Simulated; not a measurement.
Values are calculated unless marked as measured or tabulated.
The rutherfordium ion Rf2+, 102 electrons, occupied as [Rn] 5f14 7s2 (the NIST ground configuration). Level of theory: Dirac Kohn-Sham, AM05, spin-unpolarised, spherical densities, point nucleus (a radial shooting solver on a logarithmic mesh with Libxc functionals).

Normalised radial functions P(r) = r R(r) (large component), r in bohr:

```
   r/bohr * 5d5/2, o 7s1/2 (the largest magnitude, 1.33, reaches the edge; | marks zero, & curves that meet)
 0.001047                             *o
  0.00143                             *o
 0.001954                             *o
  0.00267                             *o
 0.003647                             *o
 0.004983                             *o
 0.006807                             *o
   0.0093                             *o
   0.0127                             o*
  0.01736                            o|*
  0.02371                           o |  *
  0.03239                           o |    *
  0.04426                            o|       *
  0.06046                             |o         *
   0.0826                             | o         *
   0.1128                             | o   *
   0.1542                        *  o |
   0.2106             *            o  |
   0.2877                 *           o
   0.3931                             |   o  *
    0.537                             | o                      *
   0.7336                        o    |                          *
    1.002                      o      |               *
    1.369                             o     *
    1.871                             |*        o
    2.555                             *             o
    3.491                             *          o
    4.769                             *    o
    6.516                             *o
    8.901                             &
```

5d5/2: eigenvalue -179.58 eV, 2 radial nodes at r = 0.135, 0.357 bohr, <r> = 0.701 bohr, 90 % of the charge inside 1.02 bohr. 7s1/2: eigenvalue -20.330 eV, 6 radial nodes at r = 0.0120, 0.0514, 0.133, 0.288, 0.596, 1.35 bohr, <r> = 2.82 bohr, 90 % of the charge inside 4.02 bohr.

Time and hardware: the run behind this took 0.25 s on one thread (processor not recorded).
